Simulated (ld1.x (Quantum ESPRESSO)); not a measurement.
# Ti (Z = 22): PAW pseudisation with LDA (PZ), non-relativistic reference atom.

ld1.x (Quantum ESPRESSO) 7.5 input, shortened:

```
&input
   title='Ti', zed=22., rel=0, dft='PZ', iswitch=3,
   config='[Ar] 3d2 4s1 4p1 4f-2'
 /
 &inputp
   pseudotype=3, lpaw=.true., tm=.true., lloc=-1, rcloc=1.75,
   nlcc=.true., rcore=2.05,
   which_augfun='PSQ', rmatch_augfun_nc=.true.
 /
8
4S  1  0   1.00   0.00  2.00  2.35  0.0
4S  1  0   0.00   2.50  2.00  2.35  0.0
3P  2  1   6.00   0.00  1.80  2.10  0.0
4P  3  1   1.00   0.00  1.80  2.10  0.0
3D  3  2   2.00   0.00  1.55  2.10  0.0
3D  3  2   0.00   1.15  1.55  2.10  0.0
4F  4  3  -2.00   0.20  1.45  2.00  0.0
4F  4  3  -2.00   1.40  1.45  2.00  0.0
 &test
   configts(1)='3p6 3d2 4s1 4p1'
 /
```

All-electron outer shells of the reference configuration (LDA (PZ), non-relativistic, ld1.x):

```tsv
shell	level (eV)	outermost node (bohr)	outermost maximum (bohr)
3s	-62.75	0.40	0.88
3p	-40.02	0.37	0.90
3d	-5.84	–	0.97
4s	-5.31	1.25	2.85
4p	-2.16	1.39	3.70
```

Problem. Is a potential produced?

Solution. No. ld1.x (Quantum ESPRESSO) 7.5 stopped with "run_pseudo: Errors in PS-KS equation": the pseudo-atom solver did not find the valence states with the expected number of nodes, which is the usual sign of a ghost state. Before that it printed "Warning: n=1, l=0 expected 0 nodes, found 1".

Timing: the run behind this lasted 0.92 s of wall time on one thread (processor not recorded).
